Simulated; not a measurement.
The same ligand exchange along the group F, Cl, Br, I.

Isolated molecules relaxed with PBE0-D4/def2-TZVP; ΔE leaves out vibrations. CCSD(T)/CBS adds triple-zeta CCSD(T) − MP2 to the extrapolated MP2 energy (def2 sets, frozen cores). This one scheme is used for every species. DFT in def2-TZVPP. Elements past krypton have def2 core potentials. For Br, I outer-core shells are correlated without core-valence functions, which leaves a few kJ/mol of doubt a bond. Scalar relativity is left out up to krypton. Each species was taken in one conformer, which may not be the lowest.

```tsv
reaction	ωB97X-V (kJ/mol)	PBE0-D4 (kJ/mol)	PBE-D4 (kJ/mol)	ωB97M-V (kJ/mol)
`[F][AlH2]` + `C[SiH2]BN` → `C[SiH2]B[NH][AlH2]` + H–F	122	114	116	120
`[AlH2][Cl]` + `C[SiH2]BN` → `C[SiH2]B[NH][AlH2]` + HCl	99	100	97	99
`[AlH2][Br]` + `C[SiH2]BN` → `C[SiH2]B[NH][AlH2]` + HBr	98	100	97	97
`[AlH2][I]` + `C[SiH2]BN` → `C[SiH2]B[NH][AlH2]` + HI	86	93	89	86
```

Task: Give the CCSD(T)/CBS values in the same order. (Best estimate.)

Result: the program gave: 116, 96, 97, 88 kJ/mol.

Largest T1 diagnostic: 0.012, for `C[SiH2]BN`.

Wall-clock times of runs on species here (2 to 14 atoms): PBE0-D4/def2-TZVPP single point (10 runs), 0.15 to 4.2 s each; PBE0-D4/def2-TZVP vibrational analysis (9 runs), 1.2 s to 3.2 min each. They ran on 2 to 4 threads of various AMD EPYC and Arm Neoverse processors (where recorded). Some hosts were shared with other jobs. The program was a development build.
